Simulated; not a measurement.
Spin states of [N-methylmethanimine]+, started from a rough parent molecule geometry. Each multiplicity (2, 4) was relaxed separately from this start (or a copy with other small noise):

```xyz
8

C      1.0010    -0.1865     0.0877
N     -0.0870     0.6911     0.2541
C     -1.2911     0.2982    -0.0501
H      1.7159     0.3522    -0.5531
H      1.4911    -0.3568     1.0309
H      0.7472    -1.1132    -0.3884
H     -1.4605    -0.6655    -0.5138
H     -2.1167     0.9804     0.1326
```

Charge 1. Energies are electronic, without zero-point terms. Only these multiplicities were tried. The multiplicity alone is fixed; the spatial state is the one that the search reached.

### Question
Give the order of the spin states from PBE0/def2-TZVP (unrestricted).

### Answer
Doublet < quartet. The doublet lies lowest; the quartet follows 83.1 kcal/mol above it.

| state | ΔE (kcal/mol) | <S²> | point group | bonding | Hessian |
|---|---|---|---|---|---|
| doublet | 0.0 | 0.76 | Cs | same bonds, bent, 157° | minimum |
| quartet | 83.1 | 3.76 | Cs | same bonds, bent, 137° | minimum |

- doublet: distances N2–C1 1.398 Å, N2–C3 1.229 Å; angles at N2 157°.
- quartet: distances N2–C1 1.371 Å, N2–C3 1.445 Å; angles at N2 137°.
